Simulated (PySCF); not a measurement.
Species: `COC(=O)C1=PC(C)=CO1`. The columns A, B, C and D hold Mulliken, IAO, Hirshfeld and ESP-fitted charges (e) of one PBE0/pcSseg-1 density (PySCF), in a shuffled order. Coordinates in Å (PBE0-D3(BJ)/def2-SVP); the density's dipole moment is (-1.80, -0.17, -1.16) D.

```csv
atom,x,y,z,A,B,C,D
C1,3.686,-0.077,-0.691,-0.208,-0.032,-0.030,-0.237
O2,2.272,-0.082,-0.612,-0.339,-0.102,-0.472,-0.306
C3,1.758,0.057,0.616,+0.504,+0.182,+0.514,+0.821
O4,2.414,0.187,1.616,-0.455,-0.261,-0.401,-0.553
C5,0.286,0.030,0.563,-0.120,-0.020,-0.151,-0.159
O6,-0.317,0.132,1.757,-0.186,-0.040,-0.319,-0.077
C7,-1.647,0.109,1.638,+0.033,+0.023,+0.271,-0.207
C8,-2.136,-0.008,0.370,-0.243,-0.074,-0.660,+0.319
C9,-3.588,-0.041,0.015,-0.413,-0.115,-0.142,-0.670
P10,-0.775,-0.102,-0.783,+0.331,+0.073,+0.495,-0.125
H11,4.114,-0.891,-0.088,+0.151,+0.048,+0.122,+0.132
H12,4.095,0.876,-0.325,+0.151,+0.048,+0.122,+0.133
H13,3.935,-0.217,-1.749,+0.162,+0.056,+0.132,+0.146
H14,-2.185,0.185,2.583,+0.172,+0.069,+0.120,+0.209
H15,-3.880,0.852,-0.559,+0.157,+0.048,+0.141,+0.200
H16,-4.219,-0.082,0.915,+0.148,+0.049,+0.121,+0.167
H17,-3.831,-0.917,-0.606,+0.156,+0.048,+0.138,+0.205
```

Q: Which column most likely holds the ESP-fitted charges?

A: D. Σ q r misses the density's dipole by 0.05 D (D), 0.54 D (B), 2.30 D (A), 3.09 D (C). Charges fitted to the outside potential are the only set here that is tied to the molecule's multipoles.

Q: And the Hirshfeld charges?

A: B. The mean sizes are 0.076 e (B), 0.231 e (A), 0.256 e (C), 0.274 e (D), and Hirshfeld charges are commonly the smallest of these schemes.

As computed, A = IAO, B = Hirshfeld, C = Mulliken, D = ESP-fitted. Hydrogens on carbon: IAO +0.15 to +0.17, Hirshfeld +0.05 to +0.07, Mulliken +0.12 to +0.14, ESP-fitted +0.13 to +0.21 e.

The IAO scheme projects the occupied orbitals on a minimal set of polarised atomic orbitals and counts the electrons in each atom's part of it. The Mulliken scheme gives each basis function's population to the atom it is centred on and halves the overlap population of two atoms between them.

The structure is a single PBE0-D3(BJ)/def2-SVP conformer in the gas phase; no vibrational or solvent corrections.

Shape of the structure used: `[CH3:1][O:2][C:3](=[O:4])[c:5]1[o:6][cH:7][c:8]([CH3:9])[p:10]1`: C1–O2–C3–O4 0°, O2–C3–C5–O6 179°.

Cost: the PBE0/pcSseg-1 NMR shielding run behind this (17 atoms in its input) took 42 s (wall time) on one thread of Arm Neoverse V2, with a peak memory of 0.97 GiB. The host was shared, so the time is rough.
